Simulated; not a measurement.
Ds34+, configuration [Xe] 4f14 5d8. Method: scalar-relativistic Kohn-Sham, r2SCAN, spin-polarised, spherical densities, finite nucleus; open shells are filled with parallel spins first (spin-orbit coupling, left out, can overturn this in heavy ions); meta-GGA in the generalised Kohn-Sham scheme; Fermi nuclear charge, rms radius 6.05 fm (estimated from 0.836 A^(1/3) + 0.57 fm); computed with a radial shooting solver on a logarithmic mesh with Libxc functionals.

Unscreened Slater integrals over Kohn-Sham orbitals (eV). They are taken over the spin-up orbitals.

\begin{tabular}{lr}
integral & value \\ \hline
F0(5d,5d) & 44.281 \\
F2(5d,5d) & 23.426 \\
F4(5d,5d) & 16.249 \\
F0(5d,5p) & 45.877 \\
F2(5d,5p) & 24.244 \\
G1(5d,5p) & 30.584 \\
G3(5d,5p) & 19.536 \\
F0(5d,5s) & 48.002 \\
G2(5d,5s) & 21.373 \\
F0(5p,5p) & 47.756 \\
F2(5p,5p) & 25.660 \\
F0(5p,5s) & 50.281 \\
G1(5p,5s) & 31.973 \\
F0(5s,5s) & 53.532 \\
\end{tabular}

Derived for the open shells (J is the average intra-shell exchange parameter used in DFT+U). 5d: Racah B = F2/49 - 5 F4/441 = 0.2939 eV, C = 35 F4/441 = 1.290 eV, C/B = 4.39, F4/F2 = 0.694, J = (F2 + F4)/14 = 2.834 eV.

Time and hardware: the run behind this took 0.29 s on one thread (processor not recorded).
